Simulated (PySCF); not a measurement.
Compound: 2-bromobenzonitrile, C7H4BrN.
SMILES with atom numbers: `[N:1]#[C:2][c:3]1[cH:4][cH:5][cH:6][cH:7][c:8]1[Br:9]` (hydrogens: H10 on C4; H11 on C5; H12 on C6; H13 on C7)

A PySCF run (density fitting, gas phase, GFN2-xTB geometry) gave HOMO -6.48 eV, LUMO -2.51 eV, dipole 4.96 D.

Task: Which of these levels was it?
A. PBE0/def2-SVPD
B. OPBE/ANO-RCC-VDZP
C. OLYP/def2-SVPD
D. PBE0/pcSseg-1

Result: C. It is OLYP/def2-SVPD. All candidates on this geometry:

| level and settings | kind | basis functions | SCF cycles | E (Eh) | HOMO (eV) | LUMO (eV) | dipole (D) |
| --- | --- | --- | --- | --- | --- | --- | --- |
| OLYP/def2-SVPD | GGA | 233 | 14 | -2898.1348 | -6.48 | -2.51 | 4.96 |
| OPBE/ANO-RCC-VDZP | GGA | 159 | 13 | -2876.8547 | -6.68 | -2.62 | 4.99 |
| PBE0/def2-SVPD | global hybrid | 233 | 12 | -2896.8284 | -7.70 | -1.91 | 5.16 |
| PBE0/pcSseg-1 | global hybrid | 197 | 13 | -2897.0444 | -7.70 | -1.88 | 5.09 |

The nearest other candidate, by the summed differences of HOMO and LUMO, is OPBE/ANO-RCC-VDZP: its HOMO differs by -0.20 eV and its LUMO by -0.11 eV. Cycle counts include a coarse-grid stage where the run had one. ANO-RCC sets were contracted for a scalar-relativistic Hamiltonian, but ran non-relativistically here.

Wall time of the runs with 13 atoms in the input: PBE0/pcSseg-1 NMR shielding, 25 s; TDDFT PBE0/def2-SVPD, 37 s; TDDFT OLYP/def2-SVPD, 43 s; OPBE/ANO-RCC-VDZP NMR shielding, 98 s. They ran on one thread of Arm Neoverse V2. This isn't a like-for-like benchmark. The hosts were shared with other jobs.
